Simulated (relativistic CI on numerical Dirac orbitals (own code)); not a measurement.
# How well does a small relativistic CI reproduce O2+?

Calculated at this level of theory: Dirac-Coulomb-Breit CI, separate exchange-only KLI orbitals for each configuration, QED by a radiative potential, valence Slater integrals scaled by 0.85, P86 correlation estimate, and configurations built on the next ion tied to the tabulated ionisation energy (semi-empirical) (own radial code, finite nucleus).

Configurations in the expansion (outside the closed core 1s2): 2s2.2p2, 2s2.2p.3s, 2s2.2p.3p, 2s2.2p.3d, 2s2.2p.4s, 2s.2p3, 2p4, 2s2.2p.4p, 2s2.2p.4d, 2s2.2p.4f, 2p3.3s, 2s.2p2.3s, 2s2.3s2, 2p3.3p, 2s2.3s.3p, 2s.2p2.3p, 2p3.3d, 2s2.3s.3d, 2s2.3p2, 2s.2p2.3d, 2s2.3p.3d, 2s2.3d2, 2s.2p2.4s, 2s.2p.3s2. Levels of other configurations are missing.

```tsv
Configuration	Term (tabulated)	J	Measured (cm⁻¹)	Computed	Error	Purity (%)
2s2.2p2	3P	0	0.0	0	0	98
2s2.2p2	3P	1	113.2	111	-2	98
2s2.2p2	1D	2	20273.3	19680	-593	98
2s2.2p2	1S	0	43185.7	37589	-5597	95
2s.2p3	5S°	2	60324.8	62898	2573	100
2s.2p3	1D°	2	187054.0	189472	2418	98
2s.2p3	3S°	1	197087.7	195823	-1265	99
2s.2p3	1P°	1	210461.8	208835	-1627	97
2s2.2p.3s	3P°	0	267258.7	258789	-8470	96
2s2.2p.3s	3P°	1	267377.1	258906	-8471	96
2s2.2p.3s	3P°	2	267634.0	259161	-8473	96
2s2.2p.3s	1P°	1	273081.3	263902	-9179	95
2p4	3P	2	283759.7	294430	10671	93
2p4	3P	1	283977.4	294642	10664	94
2p4	3P	0	284071.9	294733	10661	94
2s2.2p.3p	1P	1	290958.2	284197	-6761	96
2s2.2p.3p	3D	1	293866.5	286477	-7389	96
2s2.2p.3p	3D	2	294002.9	286612	-7391	96
2s2.2p.3p	3D	3	294223.1	286832	-7391	96
2s2.2p.3p	3S	1	297558.7	289597	-7962	96
2p4	1D	2	298294.0	312189	13895	95
2s2.2p.3p	3P	1	300312.0	292181	-8131	93
2s2.2p.3p	3P	2	300442.5	292307	-8135	93
2s2.2p.3p	1D	2	306586.1	297759	-8827	96
2s2.2p.3p	1S	0	313802.8	304535	-9268	95
2s2.2p.3d	1D°	2	324735.7	317188	-7547	86
2s2.2p.3d	1F°	3	331821.4	324266	-7556	96
2s2.2p.3d	1P°	1	332778.9	324621	-8158	95
2p4	1S	0	343306.3	350698	7392	91
2s2.2p.4s	1P°	1	358668.9	359518	849	98
2s.2p2.3p	3S° †	1	363263.4	364588	1325	98
2s2.2p.4p	1P	1	365726.8	366957	1230	93
2s2.2p.4p	3S	1	367953.9	368953	999	99
```

Measured levels from Moore, Selected Tables of Atomic Spectra, NSRDS-NBS 3, section 11; pairs were made by configuration, J and term (by the parent term or in order of energy where a name repeats, and in order of energy where the table uses no LS term). Purity is the weight of the leading LS term in the computed level. The table was read from a scan. J values that the scan had lost were assigned by a fit.

Mean error of the excited levels by configuration (cm⁻¹): 2s2.2p2 -2064; 2s.2p3 525; 2s2.2p.3s -8648; 2p4 10657; 2s2.2p.3p -7917; 2s2.2p.3d -7754; 2s2.2p.4s 849; 2s.2p2.3p 1325 †; 2s2.2p.4p 1115. Over the 32 excited levels shown the mean absolute error is 6277 cm⁻¹ and the largest 13895, and the median relative error of those above 1,000 cm⁻¹ is 2.7 %. Of these pairs 1 is doubtful; for the other 31 the mean difference is 6437 cm⁻¹ and the largest 13895. Even a pair in which no doubt was found can be wrongly paired or wrongly tabulated, most likely where its miss stands apart from the others of its configuration.

† marks a pair whose pairing or tabulated value may be wrong. The reasons (energies in cm⁻¹) are:
- 2s.2p2.3p 3S°, J = 1 at 363263.4: the name repeats in the configuration.

Configurations that consist of the next ion and one excited electron were tied to the ionisation energy of NIST ASD (54.9355 eV, semi-empirical).

Time and hardware: the calculation behind this took 0.75 s (wall time) on one thread (processor not recorded).
